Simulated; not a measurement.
A set of 12 reactions (group exchange), with CCSD(T)/CBS values in kJ/mol:

```json
{"reaction": "`S[SiH2][SnH3]` + `CS[SiH2]O` → `O[SiH2][SiH2][SnH3]` + `CSS`", "ΔE": "149.5"}
{"reaction": "`CC(C)(C)N` + `C=C=C=N` → `CC=C=C=N` + `CC(C)N`", "ΔE": "-3.4"}
{"reaction": "`CCC(Cl)CCl` + `[OH][SnH2][F]` → `[OH][SnH]([F])[CH2]Cl` + `CCCCl`", "ΔE": "-6.8"}
{"reaction": "`BS[SiH3]` + `[AlH]1[SiH2][S]1` → `[SiH3][SiH]1[AlH][S]1` + `BS`", "ΔE": "35.7"}
{"reaction": "`[F][In]([F])[F]` + `C=CCI` → `[F][In]([F])[I]` + `C=CCF`", "ΔE": "-57.0"}
{"reaction": "`O[SiH2]C(F)[TeH]` + CH₄ → `CC(F)[TeH]` + `O[SiH3]`", "ΔE": "36.6"}
{"reaction": "`C[O][GeH2][OH]` + `C#N` → `C[O][GeH2][C]#N` + H₂O", "ΔE": "13.0"}
{"reaction": "`[CH3][Mg][F]` + `C1COC1` → `CC1COC1` + `[F][MgH]`", "ΔE": "25.4"}
{"reaction": "`[BH2][Al]([NH2])[C](=C)Cl` + `CF` → `[BH2][Al]([CH3])[NH2]` + `C=C(F)Cl`", "ΔE": "5.8"}
{"reaction": "`NC[CH2][GeH3]` + `CBC` → `C[B](C)[GeH3]` + `CCN`", "ΔE": "-12.1"}
{"reaction": "`O[SiH2]C[SiH2]S` + `C=CCl` → `C=C(Cl)[SiH2]S` + `C[SiH2]O`", "ΔE": "1.0"}
{"reaction": "`BC1CC1` + `C=N[SiH2]Br` → `B[SiH](Br)N=C` + `C1CC1`", "ΔE": "40.3"}
```

Gas-phase electronic energies from the program, PBE0-D4/def2-TZVP geometries. CBS: MP2 limit from def2 TZ/QZ plus the TZ coupled-cluster correction, frozen cores. This one scheme is used for every species. DFT in def2-TZVPP. B3LYP here is the variant with VWN-RPA as its local correlation; programs differ in this. def2 core potentials past Kr. For Br, Ge, I, In, Mg, Sn, Te outer-core shells are correlated without core-valence functions, which leaves a few kJ/mol of doubt a bond. Scalar relativity is left out up to krypton. Each species was taken in one conformer, which may not be the lowest. Close contacts that the SMILES don't draw, and that count in the energies: Br···B 2.40 Å in `B[SiH](Br)N=C`.

**Question.** Give the mean, mean absolute and largest difference (level minus CCSD(T)/CBS, kJ/mol) for: PBE-D4, ωB97X-V, ωB97M-V, B2PLYP, PBE, r2SCAN, B3LYP, MP2/def2-TZVPP, CCSD/def2-TZVPP, CCSD(T)/def2-TZVPP, SCS-MP2/def2-QZVPP, HF/CBS(def2), MP2/CBS(def2), CCSD/CBS(def2). (Estimate.)

**Answer.** The calculation gave: 
```json
{"level": "PBE-D4", "mean": "-7.4", "mean absolute": "8.6", "largest": "-27.3"}
{"level": "ωB97X-V", "mean": "-2.2", "mean absolute": "4.0", "largest": "-9.9"}
{"level": "ωB97M-V", "mean": "-1.1", "mean absolute": "3.5", "largest": "-10.3"}
{"level": "B2PLYP", "mean": "-1.0", "mean absolute": "2.7", "largest": "-8.5"}
{"level": "PBE", "mean": "-7.9", "mean absolute": "9.1", "largest": "-25.3"}
{"level": "r2SCAN", "mean": "-4.0", "mean absolute": "5.7", "largest": "-15.9"}
{"level": "B3LYP", "mean": "-3.8", "mean absolute": "5.5", "largest": "-13.8"}
{"level": "MP2/def2-TZVPP", "mean": "2.4", "mean absolute": "3.5", "largest": "12.2"}
{"level": "CCSD/def2-TZVPP", "mean": "-0.3", "mean absolute": "3.0", "largest": "-6.8"}
{"level": "CCSD(T)/def2-TZVPP", "mean": "-0.3", "mean absolute": "1.9", "largest": "4.4"}
{"level": "SCS-MP2/def2-QZVPP", "mean": "2.9", "mean absolute": "4.4", "largest": "9.8"}
{"level": "HF/CBS(def2)", "mean": "1.7", "mean absolute": "13.4", "largest": "35.9"}
{"level": "MP2/CBS(def2)", "mean": "2.8", "mean absolute": "3.6", "largest": "10.6"}
{"level": "CCSD/CBS(def2)", "mean": "0.1", "mean absolute": "1.9", "largest": "-6.1"}
```

The largest T1 diagnostic in the set is 0.018, for `[F][In]([F])[F]` (customary mark 0.02).

CCSD(T)/CBS is a level of theory with its own doubt, and the functionals carry their triple-zeta basis error, so these figures describe this set and don't rank the functionals.

Wall-clock times of runs on species here (3 to 16 atoms): PBE-D4/def2-TZVPP single point (48 runs), 0.25 to 40 s each on 2 to 4 threads, plus one NVIDIA H100 GPU for one of the runs; wB97X-V/def2-TZVPP single point (48 runs), 0.5 to 27 s each on 2 to 4 threads, plus one NVIDIA H100 GPU for one of the runs; wB97M-V/def2-TZVPP single point (48 runs), 0.55 to 35 s each on 2 to 4 threads, plus one NVIDIA H100 GPU for one of the runs; CCSD(T)/def2-QZVPP single point (11 runs), 1.4 to 50 s each on 2 to 4 threads, plus one NVIDIA H100 GPU for 3 of the runs; PBE0-D4/def2-TZVP relaxation (48 runs), 0.8 s to 4.1 min each on 2 to 4 threads, plus one NVIDIA H100 GPU for 2 of the runs; PBE0-D4/def2-TZVP vibrational analysis (42 runs), 0.8 s to 5.1 min each on 2 to 4 threads. They ran on various AMD EPYC, Arm Neoverse and Intel Xeon processors (where recorded). Some hosts and some GPUs were shared, and the program was a development build.
